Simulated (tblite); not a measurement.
Compound: C₅H₁₄O₂Si.
Numbering: `[CH3:1][CH2:2][Si:3]([CH3:4])([O:5][CH3:6])[O:7][CH3:8]` (hydrogens: H9, H10, H11 on C1; H12, H13 on C2; H14, H15, H16 on C4; H17, H18, H19 on C6; H20, H21, H22 on C8)

Computed with GFN2-xTB (tblite), gas phase: L-BFGS steps from a force-field or distance-geometry start until the largest atomic force falls under 0.01 eV/Å.

Step 89: E = -755.6917 eV
```
atom  x, y, z in Å  |  force x, y, z in eV/Å
C1      2.5158   -0.1683   -1.0912    0.029  -0.008   0.000
C2      1.9596    0.0591    0.3136   -0.024   0.006  -0.012
Si3     0.0633   -0.0439    0.3842   -0.090   0.009  -0.083
C4     -0.7259    0.6660    1.9767    0.044   0.030  -0.033
O5     -0.1850   -1.6482    0.2279    0.027  -0.021   0.047
C6     -1.4193   -2.2467   -0.0520   -0.032   0.034  -0.015
O7     -0.6575    0.5997   -0.9400   -0.108   0.130   0.036
C8     -1.4245    1.7585   -1.1264    0.086  -0.034  -0.037
H9      2.2440   -1.1533   -1.4586   -0.038  -0.038   0.066
H10     2.1225    0.5616   -1.7954   -0.010   0.041   0.083
H11     3.6014   -0.0930   -1.0874    0.037   0.008  -0.011
H12     2.3614   -0.6999    0.9848    0.043   0.002  -0.053
H13     2.3228    1.0159    0.6873   -0.064   0.047  -0.019
H14    -0.3902    0.1215    2.8545   -0.037   0.018  -0.024
H15    -0.4735    1.7116    2.1301    0.034  -0.012  -0.007
H16    -1.8136    0.6029    1.9430    0.088  -0.057  -0.013
H17    -2.0564   -2.2338    0.8330   -0.011  -0.121   0.084
H18    -1.2348   -3.2704   -0.3743   -0.014  -0.032   0.049
H19    -1.9353   -1.7030   -0.8420   -0.021   0.012  -0.128
H20    -2.2417    1.5178   -1.8171    0.082   0.034   0.136
H21    -1.8321    2.1178   -0.1777   -0.019  -0.004  -0.117
H22    -0.8113    2.5474   -1.5739   -0.002  -0.045   0.051
```

Step 90: E = -755.6894 eV
```
atom  x, y, z in Å  |  force x, y, z in eV/Å
C1      2.4955   -0.1641   -1.0889    0.118  -0.021  -0.057
C2      1.9377    0.0692    0.3111   -0.038  -0.003   0.001
Si3     0.0463   -0.0437    0.3872   -0.183  -0.051   0.143
C4     -0.7184    0.6741    1.9941    0.045   0.025  -0.018
O5     -0.2026   -1.6445    0.2184   -0.003  -0.081   0.076
C6     -1.4214   -2.2766   -0.0641    0.059   0.114   0.036
O7     -0.6728    0.6051   -0.9232    0.015  -0.192  -0.152
C8     -1.4052    1.7666   -1.1343    0.000   0.113   0.024
H9      2.2408   -1.1567   -1.4469   -0.057  -0.049   0.062
H10     2.1026    0.5519   -1.8067   -0.037   0.058   0.094
H11     3.5800   -0.0768   -1.0762    0.063   0.009  -0.043
H12     2.3482   -0.6824    0.9822    0.063  -0.029   0.006
H13     2.2916    1.0303    0.6787   -0.032   0.087  -0.004
H14    -0.3658    0.1295    2.8675   -0.063   0.048  -0.065
H15    -0.4423    1.7172    2.1339    0.011  -0.047   0.004
H16    -1.8106    0.6323    1.9966    0.193  -0.078  -0.064
H17    -2.0626   -2.2880    0.8154    0.008  -0.141   0.185
H18    -1.2018   -3.2874   -0.3954   -0.022  -0.122   0.034
H19    -1.9588   -1.7463   -0.8430   -0.037   0.105  -0.262
H20    -2.2089    1.5416   -1.8379   -0.090  -0.002   0.073
H21    -1.8099    2.1348   -0.1919   -0.139   0.108  -0.056
H22    -0.7720    2.5331   -1.5775    0.124   0.150  -0.017
```

Step 91: E = -755.6925 eV
```
atom  x, y, z in Å  |  force x, y, z in eV/Å
C1      2.4750   -0.1795   -1.0885    0.097  -0.007  -0.104
C2      1.9197    0.0945    0.3088   -0.030   0.005  -0.046
Si3     0.0272   -0.0454    0.3994   -0.245  -0.037   0.001
C4     -0.7271    0.6814    2.0114    0.030   0.058  -0.019
O5     -0.1845   -1.6512    0.2296   -0.098  -0.137   0.099
C6     -1.3945   -2.2922   -0.0793   -0.078  -0.031  -0.004
O7     -0.7685    0.5330   -0.9112   -0.156   0.400  -0.023
C8     -1.3914    1.7734   -1.1376    0.188  -0.047  -0.025
H9      2.2372   -1.1909   -1.4139   -0.038   0.052   0.116
H10     2.0684    0.5049   -1.8361    0.006  -0.019   0.212
H11     3.5594   -0.0711   -1.0816    0.005  -0.008  -0.053
H12     2.3364   -0.6351    1.0030    0.059   0.004  -0.044
H13     2.2739    1.0684    0.6463   -0.082   0.043  -0.028
H14    -0.3890    0.1240    2.8834   -0.057   0.048  -0.090
H15    -0.4226    1.7169    2.1589    0.005  -0.083  -0.009
H16    -1.8218    0.6722    2.0187    0.250  -0.100  -0.095
H17    -2.0234   -2.3784    0.8175    0.189  -0.146  -0.108
H18    -1.1556   -3.2830   -0.4898   -0.119   0.242   0.181
H19    -1.9565   -1.7108   -0.8148    0.082  -0.086  -0.055
H20    -2.2219    1.6108   -1.8343    0.100   0.022   0.142
H21    -1.7650    2.1930   -0.1981   -0.010  -0.001  -0.171
H22    -0.6859    2.4846   -1.5927   -0.100  -0.171   0.124
```

Step 92: E = -755.6983 eV
```
atom  x, y, z in Å  |  force x, y, z in eV/Å
C1      2.5262   -0.1702   -1.0841    0.019   0.035   0.038
C2      1.9510    0.0689    0.3113   -0.015  -0.008  -0.037
Si3     0.0527   -0.0471    0.3712   -0.070  -0.007  -0.110
C4     -0.7164    0.6650    1.9729    0.074  -0.008  -0.025
O5     -0.1837   -1.6537    0.2120    0.025   0.060   0.038
C6     -1.4212   -2.2497   -0.0568   -0.064   0.038  -0.021
O7     -0.7073    0.5766   -0.9443    0.021   0.041   0.129
C8     -1.4298    1.7599   -1.1271   -0.019  -0.028  -0.023
H9      2.2530   -1.1535   -1.4497   -0.052  -0.082   0.042
H10     2.1471    0.5607   -1.7919   -0.039   0.071   0.010
H11     3.6118   -0.0997   -1.0696    0.047   0.002   0.013
H12     2.3497   -0.6849    0.9900    0.037   0.016  -0.024
H13     2.3078    1.0310    0.6792   -0.076   0.024  -0.012
H14    -0.3805    0.1196    2.8493    0.012  -0.003  -0.018
H15    -0.4547    1.7071    2.1245    0.040   0.034  -0.005
H16    -1.8019    0.6077    1.9547   -0.012  -0.043  -0.045
H17    -2.0431   -2.2453    0.8382   -0.049  -0.083   0.088
H18    -1.2382   -3.2714   -0.3776   -0.003  -0.108  -0.011
H19    -1.9511   -1.7071   -0.8418    0.033  -0.017  -0.046
H20    -2.2570    1.5454   -1.8119    0.065   0.040   0.060
H21    -1.8301    2.1294   -0.1811   -0.017   0.019  -0.034
H22    -0.7947    2.5307   -1.5685    0.044   0.007  -0.006
```

**Question.** Estimate the geometry and energy of step 93. (The exact step hangs on the optimiser's Hessian estimate; all steps are aligned on step 92, rigid shifts and turns removed.)

**Answer.** E = -755.7041 eV, largest force 0.113 eV/Å
```
atom  x, y, z in Å  |  force x, y, z in eV/Å
C1      2.5055   -0.1703   -1.0863    0.042  -0.007  -0.018
C2      1.9379    0.0758    0.3097   -0.026  -0.003  -0.015
Si3     0.0411   -0.0457    0.3830   -0.069  -0.037   0.031
C4     -0.7165    0.6722    1.9906    0.052   0.006  -0.020
O5     -0.1920   -1.6501    0.2177   -0.034  -0.036   0.049
C6     -1.4164   -2.2706   -0.0662   -0.019   0.016   0.013
O7     -0.7168    0.5771   -0.9254    0.000  -0.040  -0.020
C8     -1.4124    1.7673   -1.1332    0.023   0.058   0.021
H9      2.2460   -1.1652   -1.4366   -0.040  -0.014   0.054
H10     2.1145    0.5453   -1.8052   -0.032   0.041   0.054
H11     3.5905   -0.0845   -1.0749    0.038   0.000  -0.012
H12     2.3478   -0.6716    0.9883    0.034   0.012  -0.005
H13     2.2911    1.0420    0.6698   -0.063   0.034  -0.012
H14    -0.3779    0.1257    2.8662    0.001   0.009  -0.040
H15    -0.4389    1.7124    2.1360    0.025   0.000  -0.001
H16    -1.8053    0.6309    1.9869    0.071  -0.053  -0.070
H17    -2.0443   -2.2984    0.8267    0.019  -0.097   0.052
H18    -1.2066   -3.2828   -0.4109   -0.027  -0.013   0.035
H19    -1.9576   -1.7244   -0.8392    0.029   0.004  -0.084
H20    -2.2307    1.5626   -1.8264   -0.033   0.015   0.023
H21    -1.8121    2.1529   -0.1940   -0.054   0.059  -0.036
H22    -0.7575    2.5187   -1.5778    0.064   0.047   0.001
```

The energy changes by -0.0057 eV. The first-order estimate −F·Δx gives -0.0093 eV and the mean of the old and new forces, exact on a quadratic surface, -0.0057 eV. The step makes an angle of 79° with the force vector and moves no atom by more than 0.054 Å.

The cost below is that of the whole relaxation. The run took 1.1 s on an Intel Xeon 6975P-C with one thread, shared host.
